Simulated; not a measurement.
Values are calculated unless marked as measured or tabulated.
In3+, 46 electrons, occupied as [Ar] 3d10 4s1.75 4p6 4d10 5s0.25 (fractional occupations, a model configuration). Level of theory: non-relativistic Kohn-Sham, PBEsol, spin-polarised, spherical densities, point nucleus; open shells are filled with parallel spins first (spin-orbit coupling, left out, can overturn this in heavy ions); relativity is left out, which matters for an element this heavy (a radial shooting solver on a logarithmic mesh with Libxc functionals).

X-ray form factor f0, the Fourier transform of the density (f0(0) = 46):

sin(theta)/lambda (1/angstrom),f0 (electrons)
0.05,45.516
0.1,44.140
0.15,42.065
0.2,39.543
0.25,36.819
0.3,34.094
0.4,29.153
0.5,25.249
0.6,22.356
0.8,18.558
1,15.868
1.25,12.888
1.5,10.294
2,6.926

Timing: the calculation behind this took 0.2 s on one thread (processor not recorded).
